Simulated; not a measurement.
# What each rung costs, and what it gives

Saddle point of CH5FOSSi, singlet (CH₄OSSi ([O][C]([SiH3])[SH]) + HF → CH₄OSSi ([OH][C]([SiH3])[S]) + HF; bonds formed: H1–F7, O5–H6; bonds broken: H1–S2, H6–F7), PBE0-D4/def2-TZVP structure:

```tsv
atom	x (Å)	y (Å)	z (Å)
H1	1.3952	1.2898	-1.3847
S2	1.6753	0.0126	-0.5977
C3	0.0671	0.0444	-0.0610
Si4	-0.5724	-1.3180	1.1192
O5	-0.7565	0.9427	-0.3994
H6	-0.2192	1.6929	-1.1064
F7	0.6120	2.2262	-1.7637
H8	-0.9740	-0.6466	2.3779
H9	0.5152	-2.2945	1.3498
H10	-1.7428	-1.9496	0.4660
```

Barriers are electronic and count from the start structure reached by relaxing down the imaginary mode.

Program: an electronic-structure code. Basis: as named in each row. Cores are frozen in the correlated methods. B3LYP uses VWN-RPA correlation. Extrapolation: Hartree–Fock as exp(−7.88 √X), correlation as X^−2.97.

Times are rough, for one single point on 4 threads of a shared host (Arm Neoverse V1).

The estimate by CCSD(T) at an estimated basis limit (MP2 extrapolated from triple and quadruple zeta, plus CCSD(T) − MP2 in triple zeta) is 0.547 eV.

| method | basis | time (s) | barrier (eV) | method less estimate |
| --- | --- | --- | --- | --- |
| HF | STO-3G | under 1 | 0.772 | 0.225 |
| PBE-D4 | STO-3G | under 1 | -1.267 | -1.814 |
| SPW92 | def2-SVP | under 1 | -0.200 | -0.747 |
| B3LYP-D4 | 6-31G | under 1 | 0.230 | -0.317 |
| PBE-D4 | def2-SVP | under 1 | 0.139 | -0.408 |
| PBE0-D4 | def2-SVP | 1 | 0.303 | -0.244 |
| SPW92 | def2-TZVPP | 1 | -0.094 | -0.641 |
| PBE-D4 | def2-TZVPP | 2 | 0.234 | -0.313 |
| BLYP-D4 | def2-TZVPP | 2 | 0.373 | -0.174 |
| BHLYP-D4 | def2-TZVPP | 3 | 0.631 | 0.085 |
| B3LYP-D4 | def2-TZVPP | 3 | 0.462 | -0.084 |
| CAM-B3LYP-D4 | def2-TZVPP | 4 | 0.453 | -0.094 |
| PBE0-D4 | def2-TZVPP | 4 | 0.372 | -0.175 |
| wB97M-V | def2-SVP | 5 | 0.405 | -0.142 |
| r2SCAN-D4 | def2-TZVPP | 5 | 0.295 | -0.251 |
| CCSD(T) | def2-SVP | 6 | 0.631 | 0.084 |
| r2SCAN0-D4 | def2-TZVPP | 6 | 0.406 | -0.141 |
| RPA on PBE | def2-TZVPP | 6 | 0.509 | -0.037 |
| B2PLYP | def2-TZVPP | 6 | 0.491 | -0.056 |
| PBE-QIDH | def2-TZVPP | 6 | 0.460 | -0.086 |
| wB97X-V | def2-TZVPP | 8 | 0.495 | -0.051 |
| B97M-V | def2-TZVPP | 9 | 0.519 | -0.028 |
| wB97M-V | def2-TZVPP | 10 | 0.497 | -0.050 |
| MP2 | def2-QZVPP | 23 | 0.479 | -0.068 |
| CCSD(T) | def2-TZVPP | 180 | 0.547 | 0.001 |

All methods are single points on the PBE0-D4 structures; a negative value means that the method puts the saddle structure below the start.

The T1 diagnostic stays at or below 0.019.

Labels in which every atom is bracketed show which atoms are joined, not bond orders.
